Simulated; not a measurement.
C$_{2}$H$_{8}$FNSi, SMILES `CC(N)[SiH2]F`: the same geometry under several functionals.

```yaml
crystal:
  periodic: [false, false, false]
  atoms:
    - {symbol: C, position_ang: [-0.782046, -1.184642, 0.572327]}
    - {symbol: C, position_ang: [0.045650, 0.089270, 0.526821]}
    - {symbol: N, position_ang: [1.471839, -0.241025, 0.640598]}
    - {symbol: Si, position_ang: [-0.314154, 1.099663, -1.016730]}
    - {symbol: F, position_ang: [0.680908, 2.362556, -1.023258]}
    - {symbol: H, position_ang: [-0.577282, -1.822724, -0.293676]}
    - {symbol: H, position_ang: [-1.853311, -0.968127, 0.578803]}
    - {symbol: H, position_ang: [-0.538540, -1.757936, 1.470389]}
    - {symbol: H, position_ang: [-0.213506, 0.697399, 1.402392]}
    - {symbol: H, position_ang: [2.043089, 0.595434, 0.610285]}
    - {symbol: H, position_ang: [1.763389, -0.826366, -0.135009]}
    - {symbol: H, position_ang: [-0.004569, 0.289283, -2.226051]}
    - {symbol: H, position_ang: [-1.701066, 1.632314, -1.091994]}
basis:
  gaussian: {orbitals: def2-TZVPP}
hamiltonian: {xc: pbe0, dispersion: d4}
output: {orbitals: {seedname: orbitals}}
```

```sh
$ dft run in.yaml --threads 4 --pin off --events-out ev --progress --plain --max-ram 10444MiB
```

It prints (some lines left out):

```
Functional definition: PBE0
  name "PBE0"
  cite "Adamo & Barone, J. Chem. Phys. 110, 6158 (1999) doi:10.1063/1.478522"
  cite "Perdew, Burke & Ernzerhof, Phys. Rev. Lett. 77, 3865 (1996) doi:10.1103/PhysRevLett.77.3865"
  parent pbe
  parameter a = 0.25
  parameter kappa = 0.804
  parameter beta = 0.06672455060314922
  exchange = (1 - a)*pbe_x(kappa = kappa, mu = beta*pi^2/3) + a*exact_x
  correlation = pbe_c(beta = beta)
1434 factors; their error is unknown
mean field evaluation 1: about -14273.3545 eV, gradient 7.0e1 eV
mean field evaluation 2: about -14263.1750 eV, gradient 9.6e1 eV
mean field evaluation 4: about -14283.1563 eV, gradient 4.9e0 eV
mean field evaluation 8: about -14283.2057 eV, gradient 7.0e-2 eV
mean field evaluation 16: about -14283.2242 eV, gradient 5.6e-5 eV
mean field -14283.22415830 eV, -524.8988063004 hartree, gradient 5.6e-5 eV, S^2 0.000000; 0 other end points of the search recorded, 0 dependent functions left out
reference -14283.22419029 eV, -524.8988074760 hartree; 25, 25 occupied and 253, 253 virtual orbitals, 1434 factors
Total energy: -14283.44057268 eV, -524.9067593824 hartree
```

Hardware: 4 threads of an Intel Xeon Platinum 8488C on a shared host. Wall time 2.3 s, peak host memory 0.74 GiB.

The same input with `hamiltonian: {xc: {name: BHLYP}, dispersion: d4}` (abridged; 2.5 s):

```
Functional definition: BHLYP
mean field evaluation 16: about -14290.3850 eV, gradient 9.7e-5 eV
mean field -14290.38496391 eV, -525.1619610530 hartree, gradient 1.6e-5 eV, S^2 0.000000
Total energy: -14290.68357421 eV, -525.1729347788 hartree
```

With the line `hamiltonian: {xc: {name: LC-wPBE}}` (abridged; 2.1 s):

```
Functional definition: LC-wPBE
mean field evaluation 16: about -14287.5686 eV, gradient 7.0e-5 eV
mean field -14287.56862239 eV, -525.0584624109 hartree, gradient 2.5e-5 eV, S^2 0.000000
Total energy: -14287.56862239 eV, -525.0584624112 hartree
```

With the line `hamiltonian: {xc: {name: B97M-V}}` (abridged; 6 s):

```
Functional definition: B97M-V
mean field evaluation 16: about -14290.4041 eV, gradient 2.3e-3 eV
mean field -14290.40410552 eV, -525.1626644939 hartree, gradient 2.3e-5 eV, S^2 0.000000
Total energy: -14290.40416903 eV, -525.1626668282 hartree
```

With the line `hamiltonian: {xc: {name: B3LYP}, dispersion: d4}` and forces (abridged; 3.7 s):

```
Functional definition: B3LYP
mean field evaluation 16: about -14294.4198 eV, gradient 6.3e-4 eV
mean field -14294.41976399 eV, -525.3102372210 hartree, gradient 4.1e-5 eV, S^2 0.000000
Total energy: -14294.83232439 eV, -525.3253985361 hartree
Atom 0 force    -0.128947    -0.203823     0.035384 eV/Å
Atom 1 force    -0.202593     0.206681     0.065793 eV/Å
Atom 2 force     0.264466    -0.031078    -0.004030 eV/Å
Atom 3 force    -0.199283    -0.085602    -0.163763 eV/Å
Atom 4 force     0.115966     0.151486     0.000142 eV/Å
Atom 5 force    -0.015156     0.021523     0.047405 eV/Å
Atom 6 force     0.051448    -0.021486     0.002662 eV/Å
Atom 7 force    -0.026853     0.016439    -0.048656 eV/Å
Atom 8 force     0.019283    -0.035390    -0.044743 eV/Å
Atom 9 force     0.029742    -0.026671     0.014006 eV/Å
Atom 10 force     0.037859    -0.006705     0.017879 eV/Å
Atom 11 force    -0.024302     0.049224     0.073204 eV/Å
Atom 12 force     0.078370    -0.034599     0.004718 eV/Å
Dipole moment:    -0.139626    -0.185065    -0.036384 e Å
```

The same input with `hamiltonian: {xc: {name: wB97M-V}}` and forces (abridged; 8 s):

```
Functional definition: wB97M-V
mean field evaluation 16: about -14290.4188 eV, gradient 1.0e-4 eV
mean field -14290.41879142 eV, -525.1632041909 hartree, gradient 4.5e-5 eV, S^2 0.000000
Total energy: -14290.41884258 eV, -525.1632060710 hartree
Atom 0 force    -0.098926    -0.171744     0.022813 eV/Å
Atom 1 force    -0.206004     0.281708    -0.020379 eV/Å
Atom 2 force     0.225103    -0.041675    -0.019972 eV/Å
Atom 3 force    -0.174466    -0.167085    -0.084948 eV/Å
Atom 4 force     0.081611     0.091141     0.009492 eV/Å
Atom 5 force    -0.005299     0.044733     0.052338 eV/Å
Atom 6 force     0.070766    -0.015907    -0.000991 eV/Å
Atom 7 force    -0.020260     0.046363    -0.074088 eV/Å
Atom 8 force     0.017471    -0.050797    -0.065277 eV/Å
Atom 9 force    -0.013457    -0.040347    -0.003269 eV/Å
Atom 10 force    -0.002186     0.021351     0.022927 eV/Å
Atom 11 force    -0.035289     0.082195     0.138718 eV/Å
Atom 12 force     0.160938    -0.079937     0.022636 eV/Å
Dipole moment:    -0.142943    -0.174970    -0.043476 e Å
```

B3LYP takes the VWN-RPA correlation (the form of Gaussian; ORCA's B3LYP/G).
